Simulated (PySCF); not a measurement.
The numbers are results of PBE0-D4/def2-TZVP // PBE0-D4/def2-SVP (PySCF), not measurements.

```python
import json, numpy as np
from pyscf import gto, dft
from fastk import lowrank_exchange
atoms = """
B      1.098168     1.037524     0.467476
N      0.131975     0.124686     0.056222
C      0.440074    -1.232372    -0.332056
C     -1.274865     0.443680    -0.023292
H      2.256472     0.689601     0.505922
H      0.755741     2.156261     0.776287
H      1.519198    -1.411252    -0.250484
H      0.128692    -1.429237    -1.373684
H     -0.086692    -1.960145     0.311035
H     -1.870840    -0.216906     0.631796
H     -1.442816     1.483343     0.283395
H     -1.655107     0.314816    -1.052615
"""
def scf(charge, spin, dm0=None):
    mol = gto.M(atom=atoms, basis='def2-tzvp', ecp={}, charge=charge, spin=spin, verbose=4, max_memory=15120)
    mf = dft.KS(mol, xc='pbe0').density_fit(auxbasis="def2-universal-jkfit")
    mf.disp = 'd4'
    mf.grids.level = 3
    mf.conv_tol = 1e-8
    mf.max_cycle = 60
    mf.kernel(dm0)
    if not mf.converged:
        mf = mf.newton().run(mf.mo_coeff, mf.mo_occ).undo_soscf()
    return mf
mf = scf(0, 0)
lowrank_exchange(mf)  # same exchange matrices as the stock routine, built faster for response steps
e, occ = np.ravel(mf.mo_energy), np.ravel(mf.mo_occ)
ev = 27.211386245988
occupied, empty = np.sort(e[occ > 0]) * ev, np.sort(e[occ == 0]) * ev
print("highest occupied levels (eV):", np.round(occupied[-6:], 3))
print("lowest empty levels (eV):", np.round(empty[:6], 3))
res = dict(converged=bool(mf.converged), energy=mf.e_tot, dispersion=float(mf.get_dispersion()) if mf.do_disp() else 0.0, nlc=bool(mf.do_nlc()), nao=mf.mol.nao, cycles=mf.cycles,
           occupied=occupied[-8:].tolist(), empty=empty[:8].tolist(), dipole=mf.dip_moment().tolist(), s2=float(mf.spin_square()[0]),
           mulliken=mf.mulliken_pop(verbose=3)[1].tolist(), meta_lowdin=mf.mulliken_meta(verbose=3)[1].tolist())
mf.grids = dft.gen_grid.Grids(mf.mol).set(level=1).build()  # coarser grid for the response steps
for singlet, n in ((True, 6), (False, 3)):
    td = mf.TDA(); td.singlet = singlet; td.nstates = n; td.conv_tol = 1e-4; td.kernel(); td.analyze(verbose=3)
    res["singlets" if singlet else "triplets"] = dict(e=(td.e * ev).tolist(), converged=np.ravel(td.converged).tolist(), f=td.oscillator_strength().tolist() if singlet else None)
dm = mf.make_rdm1()
res["vertical"] = []
for charge, spin in [(1, 1)]:
    ion = scf(charge, spin, np.array([dm / 2, dm / 2]) if dm.ndim == 2 else dm.sum(0))
    res["vertical"].append(dict(charge=charge, spin=spin, energy=ion.e_tot, converged=bool(ion.converged), s2=float(ion.spin_square()[0]), homo=float(np.ravel(ion.mo_energy)[np.ravel(ion.mo_occ) > 0].max() * ev)))
json.dump(res, open("result.json", "w"))
```

Output (fastk is a local helper that only speeds up exchange builds; the second block of atomic charges is the meta-Löwdin one):

```
nuclear repulsion = 121.498133386197
number of shells = 76
number of NR pGTOs = 248
number of NR cGTOs = 172
basis = def2-tzvp
ecp = {}

******** <class 'pyscf.df.df_jk.DFRKS'> ********
method = DFRKS
initial guess = minao
damping factor = 0
level_shift factor = 0
DIIS = <class 'pyscf.scf.diis.CDIIS'>
diis_start_cycle = 1
diis_space = 8
diis_damp = 0
SCF conv_tol = 1e-08
SCF conv_tol_grad = None
SCF max_cycles = 60
direct_scf = False
XC library pyscf.dft.libxc version 7.1.2
    S. Lehtola, C. Steigemann, M. J. T. Oliveira, and M. A. L. Marques,  SoftwareX 7, 1–5 (2018)
XC functionals = pbe0
    C. Adamo and V. Barone,  J. Chem. Phys. 110, 6158 (1999)
    M. Ernzerhof and G. E. Scuseria,  J. Chem. Phys. 110, 5029 (1999)
radial grids:
    Treutler-Ahlrichs [JCP 102, 346 (1995); DOI:10.1063/1.469408] (M4) radial grids

becke partition: Becke, JCP 88, 2547 (1988); DOI:10.1063/1.454033
grids dens level: 3
symmetrized grids: False
small_rho_cutoff = 0
Initial guess from minao.
tot grids = 134648
******** <class 'pyscf.df.df.DF'> ********
auxbasis = def2-universal-jkfit
Calc dispersion correction with DFTD4.
Parameters: xc=pbe0, atm=True
init E= -160.626628255427
  HOMO = -0.297968888916966  LUMO = -0.0664755336502694  gap/eV = 6.29926
cycle= 1 E= -160.485614292808  delta_E= 0.141  |g|= 0.266  |ddm|= 2.23
  HOMO = -0.230947007386655  LUMO = 0.0372492053303678  gap/eV = 7.29799
cycle= 2 E= -160.491682452902  delta_E= -0.00607  |g|= 0.231  |ddm|= 0.451
  HOMO = -0.278601955982952  LUMO = 0.00387506759865452  gap/eV = 7.68659
cycle= 3 E= -160.505808993346  delta_E= -0.0141  |g|= 0.0572  |ddm|= 0.23
  HOMO = -0.271187126393954  LUMO = 0.00419923096580099  gap/eV = 7.49364
cycle= 4 E= -160.50634850363  delta_E= -0.00054  |g|= 0.0295  |ddm|= 0.043
  HOMO = -0.272870972516895  LUMO = 0.00489562810338562  gap/eV = 7.55841
cycle= 5 E= -160.506536548039  delta_E= -0.000188  |g|= 0.00219  |ddm|= 0.0156
  HOMO = -0.272916571655051  LUMO = 0.00493453557819024  gap/eV = 7.56071
cycle= 6 E= -160.506537349851  delta_E= -8.02e-07  |g|= 0.00088  |ddm|= 0.00174
  HOMO = -0.272922949818597  LUMO = 0.00489219146674635  gap/eV = 7.55974
cycle= 7 E= -160.506537534501  delta_E= -1.85e-07  |g|= 0.000165  |ddm|= 0.000614
  HOMO = -0.272901742718648  LUMO = 0.00491494699992678  gap/eV = 7.55978
cycle= 8 E= -160.506537541186  delta_E= -6.68e-09  |g|= 1.49e-05  |ddm|= 0.000126
  HOMO = -0.27290008974251  LUMO = 0.00491237084957596  gap/eV = 7.55966
Extra cycle  E= -160.50653754117  delta_E= 1.56e-11  |g|= 1.8e-05  |ddm|= 2.38e-05
converged SCF energy = -160.50653754117
highest occupied levels (eV): [-11.679 -11.14  -10.618 -10.324  -8.773  -7.426]
lowest empty levels (eV): [0.134 1.056 2.239 2.61  2.801 2.972]
Calc dispersion correction with DFTD4.
Parameters: xc=pbe0, atm=True
Dipole moment(X, Y, Z, Debye): -1.37498, -1.29908, -0.58544
 ** Mulliken atomic charges  **
charge of    0B =     -0.14171
charge of    1N =     -0.01367
charge of    2C =     -0.29810
charge of    3C =     -0.29814
charge of    4H =     -0.01514
charge of    5H =     -0.01512
charge of    6H =      0.14368
charge of    7H =      0.12361
charge of    8H =      0.12364
charge of    9H =      0.12364
charge of   10H =      0.14372
charge of   11H =      0.12360
 ** Mulliken atomic charges  **
charge of    0B =     -0.10275
charge of    1N =     -0.11439
charge of    2C =     -0.23351
charge of    3C =     -0.23351
charge of    4H =     -0.00462
charge of    5H =     -0.00461
charge of    6H =      0.12973
charge of    7H =      0.10849
charge of    8H =      0.10849
charge of    9H =      0.10848
charge of   10H =      0.12973
charge of   11H =      0.10849
tot grids = 40440

******** <class 'pyscf.tdscf.rks.TDA'> for <class 'pyscf.df.df_jk.DFRKS'> ********
nstates = 6 singlet
deg_eia_thresh = 1.000e-03
wfnsym = None
conv_tol = 0.0001
eigh lindep = 1e-12
eigh level_shift = 0
eigh max_cycle = 100

Excitation energies (eV)
[6.99093165 7.11409636 7.15740304 8.45902622 8.61283517 8.739044  ]

** Singlet excitation energies and oscillator strengths **
Excited State   1:      6.99093 eV    177.35 nm  f=0.3282
Excited State   2:      7.11410 eV    174.28 nm  f=0.0000
Excited State   3:      7.15740 eV    173.23 nm  f=0.0132
Excited State   4:      8.45903 eV    146.57 nm  f=0.0000
Excited State   5:      8.61284 eV    143.95 nm  f=0.0004
Excited State   6:      8.73904 eV    141.87 nm  f=0.0267

******** <class 'pyscf.tdscf.rks.TDA'> for <class 'pyscf.df.df_jk.DFRKS'> ********
nstates = 3 triplet
deg_eia_thresh = 1.000e-03
wfnsym = None
conv_tol = 0.0001
eigh lindep = 1e-12
eigh level_shift = 0
eigh max_cycle = 100

Excitation energies (eV)
[5.00366594 6.45027113 6.96512044]

** Triplet excitation energies and oscillator strengths **
Excited State   1:      5.00367 eV    247.79 nm  f=0.0000
Excited State   2:      6.45027 eV    192.22 nm  f=0.0000
Excited State   3:      6.96512 eV    178.01 nm  f=0.0000

nuclear repulsion = 121.498133386197
number of shells = 76
number of NR pGTOs = 248
number of NR cGTOs = 172
basis = def2-tzvp
ecp = {}

******** <class 'pyscf.df.df_jk.DFUKS'> ********
method = DFUKS
initial guess = minao
damping factor = 0
level_shift factor = 0
DIIS = <class 'pyscf.scf.diis.CDIIS'>
diis_start_cycle = 1
diis_space = 8
diis_damp = 0
SCF conv_tol = 1e-08
SCF conv_tol_grad = None
SCF max_cycles = 60
direct_scf = False
number electrons alpha = 16  beta = 15
XC library pyscf.dft.libxc version 7.1.2
    S. Lehtola, C. Steigemann, M. J. T. Oliveira, and M. A. L. Marques,  SoftwareX 7, 1–5 (2018)
XC functionals = pbe0
    C. Adamo and V. Barone,  J. Chem. Phys. 110, 6158 (1999)
    M. Ernzerhof and G. E. Scuseria,  J. Chem. Phys. 110, 5029 (1999)
radial grids:
    Treutler-Ahlrichs [JCP 102, 346 (1995); DOI:10.1063/1.469408] (M4) radial grids

becke partition: Becke, JCP 88, 2547 (1988); DOI:10.1063/1.454033
grids dens level: 3
symmetrized grids: False
small_rho_cutoff = 0
tot grids = 134648
******** <class 'pyscf.df.df.DF'> ********
auxbasis = def2-universal-jkfit
Calc dispersion correction with DFTD4.
Parameters: xc=pbe0, atm=True
init E= -160.505546287229
  alpha nocc = 16  HOMO = -0.272903496546434  LUMO = 0.00491373145102436
  beta  nocc = 15  HOMO = -0.322405736102002  LUMO = -0.272903496546434

WARN: HOMO -0.272903496546434 >= LUMO -0.272903496546434

cycle= 1 E= -160.095796939463  delta_E= 0.41  |g|= 0.321  |ddm|= 0.465
  alpha nocc = 16  HOMO = -0.58332476134458  LUMO = -0.261614106529194
  beta  nocc = 15  HOMO = -0.58099288301462  LUMO = -0.542978128241597
  HOMO = -0.580992883015  LUMO = -0.542978128242  gap/eV = 1.03443
cycle= 2 E= -160.041691179613  delta_E= 0.0541  |g|= 0.511  |ddm|= 0.516
  alpha nocc = 16  HOMO = -0.551598676620101  LUMO = -0.208688902633897
  beta  nocc = 15  HOMO = -0.550090076880521  LUMO = -0.447686024879692
  HOMO = -0.550090076881  LUMO = -0.44768602488  gap/eV = 2.78656
cycle= 3 E= -160.155279079291  delta_E= -0.114  |g|= 0.0471  |ddm|= 0.241
  alpha nocc = 16  HOMO = -0.544982944056896  LUMO = -0.199939229661487
  beta  nocc = 15  HOMO = -0.543913003762267  LUMO = -0.428873413251301
  HOMO = -0.543913003762  LUMO = -0.428873413251  gap/eV = 3.13039
cycle= 4 E= -160.156382825043  delta_E= -0.0011  |g|= 0.0232  |ddm|= 0.0434
  alpha nocc = 16  HOMO = -0.544772073088962  LUMO = -0.199275824816256
  beta  nocc = 15  HOMO = -0.543954001350818  LUMO = -0.425419482978533
  HOMO = -0.543954001351  LUMO = -0.425419482979  gap/eV = 3.22549
cycle= 5 E= -160.156715074586  delta_E= -0.000332  |g|= 0.00675  |ddm|= 0.0171
  alpha nocc = 16  HOMO = -0.546282639753059  LUMO = -0.200569201038583
  beta  nocc = 15  HOMO = -0.545522877268668  LUMO = -0.424826054391898
  HOMO = -0.545522877269  LUMO = -0.424826054392  gap/eV = 3.28433
cycle= 6 E= -160.1567562927  delta_E= -4.12e-05  |g|= 0.00261  |ddm|= 0.00846
  alpha nocc = 16  HOMO = -0.546102890351353  LUMO = -0.200347995524846
  beta  nocc = 15  HOMO = -0.545342961944504  LUMO = -0.424664883195558
  HOMO = -0.545342961945  LUMO = -0.424664883196  gap/eV = 3.28382
cycle= 7 E= -160.156762364075  delta_E= -6.07e-06  |g|= 0.000632  |ddm|= 0.00308
  alpha nocc = 16  HOMO = -0.546355334472926  LUMO = -0.200534980274282
  beta  nocc = 15  HOMO = -0.545584548928289  LUMO = -0.424658044924573
  HOMO = -0.545584548928  LUMO = -0.424658044925  gap/eV = 3.29058
cycle= 8 E= -160.156762721867  delta_E= -3.58e-07  |g|= 0.000174  |ddm|= 0.000981
  alpha nocc = 16  HOMO = -0.546320592619869  LUMO = -0.200513499158793
  beta  nocc = 15  HOMO = -0.545545362622899  LUMO = -0.424648940313082
  HOMO = -0.545545362623  LUMO = -0.424648940313  gap/eV = 3.28976
cycle= 9 E= -160.156762746118  delta_E= -2.43e-08  |g|= 3.69e-05  |ddm|= 0.000205
  alpha nocc = 16  HOMO = -0.546314252734003  LUMO = -0.200507843304838
  beta  nocc = 15  HOMO = -0.545537987139854  LUMO = -0.424647417859102
  HOMO = -0.54553798714  LUMO = -0.424647417859  gap/eV = 3.28960
cycle= 10 E= -160.156762747467  delta_E= -1.35e-09  |g|= 1.04e-05  |ddm|= 5.55e-05
  alpha nocc = 16  HOMO = -0.546316891183741  LUMO = -0.200510038478095
  beta  nocc = 15  HOMO = -0.545540474795272  LUMO = -0.424647830092892
  HOMO = -0.545540474795  LUMO = -0.424647830093  gap/eV = 3.28966
Extra cycle  E= -160.156762747565  delta_E= -9.74e-11  |g|= 4.81e-06  |ddm|= 1.37e-05
converged SCF energy = -160.156762747565  <S^2> = 0.75472778  2S+1 = 2.0047222
```

Cost: roughly 2.8 core-minutes.
